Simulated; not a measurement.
Values are calculated unless marked as measured or tabulated.
Excited configurations of Cm IV: one electron is placed in a higher orbital outside [Rn] 5f6. The ground configuration is [Rn] 5f7. Code: a radial shooting solver on a logarithmic mesh with Libxc functionals. Model: Dirac Kohn-Sham, BLYP, spin-unpolarised, spherical densities, point nucleus; open shells fill j = l - 1/2 first. Excitation = E - E(ground); binding = E(ion) - E, where the ion is the core of charge +4; n* = 4/sqrt(2 binding) in atomic units, and the quantum defect is n - n*.

| outer orbital | excitation (eV) | binding (eV) | n* | quantum defect | eigenvalue (eV) |
|---|---|---|---|---|---|
| 6d3/2 | 6.897 | 29.893 | 2.699 | 3.301 | -25.059 |
| 6f5/2 | 22.943 | 13.847 | 3.965 | 2.035 | -11.469 |
| 7s1/2 | 7.879 | 28.911 | 2.744 | 4.256 | -25.243 |
| 7p1/2 | 13.149 | 23.641 | 3.035 | 3.965 | -20.464 |
| 7d3/2 | 21.950 | 14.840 | 3.830 | 3.170 | -12.889 |
| 7f5/2 | 27.631 | 9.159 | 4.875 | 2.125 | -7.895 |

The Delta-SCF ionisation energy is 36.790 eV (NIST Atomic Spectra Database: 37.7 eV, semi-empirical). Self-interaction in the functional shifts the binding energies and quantum defects, so they are the method's values and not measured ones. Spin polarisation and multiplet splitting are left out, so open shells lie too high by an amount that depends on their filling.

Beside tabulated values, note that spin-unpolarised runs miss the spin-polarisation part of the exchange energy of open shells.

Time and hardware: 8 timed runs behind this took 0.28 to 0.38 s of wall time each (median 0.3 s), on one thread (processor not recorded).
